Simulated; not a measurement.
An input meant for AlMe2Br (C₂H₆AlBr) (charge 0, triplet).

```yaml
crystal:
  periodic: [false, false, false]
  atoms:
    - {symbol: Al, position_ang: [-0.312785, -0.533427, 0.000169]}
    - {symbol: C, position_ang: [2.089392, -0.147096, 0.931015]}
    - {symbol: H, position_ang: [2.039392, -0.197096, 0.931015]}
    - {symbol: H, position_ang: [2.053515, -0.026364, -0.828229]}
    - {symbol: H, position_ang: [2.011171, -1.652895, -0.094903]}
    - {symbol: C, position_ang: [-1.341062, 1.119940, 0.004052]}
    - {symbol: H, position_ang: [-1.187381, 1.670736, -0.940277]}
    - {symbol: H, position_ang: [-1.007945, 1.790884, 0.814173]}
    - {symbol: H, position_ang: [-2.421820, 0.949688, 0.121141]}
    - {symbol: Br, position_ang: [-1.465221, -2.497352, -0.005209]}
basis:
  gaussian: {orbitals: cc-pVDZ}
magnetization: {spin_polarized: true, initial_magnetization: 2}
hamiltonian: {xc: {name: B2PLYP}}
accuracy: high
```

```sh
$ dft run in.yaml --threads 4 --pin off --events-out ev --progress --plain --max-ram 3916MiB
```

Shortened log:

```
Functional definition: B2PLYP
2293 factors; integrals over basis functions are off by at most 4.6e-9 eV
mean field evaluation 1: about -77859.5600 eV, gradient 9.8e1 eV
mean field evaluation 2: about -77860.2196 eV, gradient 9.7e1 eV
mean field evaluation 4: about -77734.7906 eV, gradient 1.3e2 eV
mean field evaluation 8: about -77913.7746 eV, gradient 1.3e1 eV
mean field evaluation 16: about -77917.9414 eV, gradient 2.2e-3 eV
mean field evaluation 32: about -77917.4713 eV, gradient 1.6e0 eV
mean field evaluation 64: about -77894.4457 eV, gradient 4.0e1 eV
mean field evaluation 96: about -77895.2690 eV, gradient 1.2e1 eV
mean field -77917.94143118 eV, -2863.4315329184 hartree, gradient 2.5e-8 eV, S^2 2.605437; 4 other end points of the search recorded, 0 dependent functions left out
16 core orbitals not correlated: weight in the atoms' cores, before any rotation towards them, 0.993 or more for the frozen orbitals, at most 0.001 for the correlated occupied ones
reference -77917.94145946 eV, -2863.4315339576 hartree; 18, 16 occupied and 69, 71 virtual orbitals, 2293 factors
second order -15.52119420 eV of doubles, -0.00000000 eV of singles
Total energy: -77922.13218190 eV, -2863.5855401665 hartree
```

Q: Something in this input is off. What?

A: One atom was put on top of another. The run converged. The result belongs to that input, not to the species as meant. The charge 0 triplet is spin-contaminated (final ⟨S²⟩ up to 2.61, 2.00 for a pure state).

Run time: the calculation behind this (10 atoms in its input) needed 15 s (wall time) on 4 threads of Intel Xeon Platinum 8488C. The host was shared, and the program was a development build.
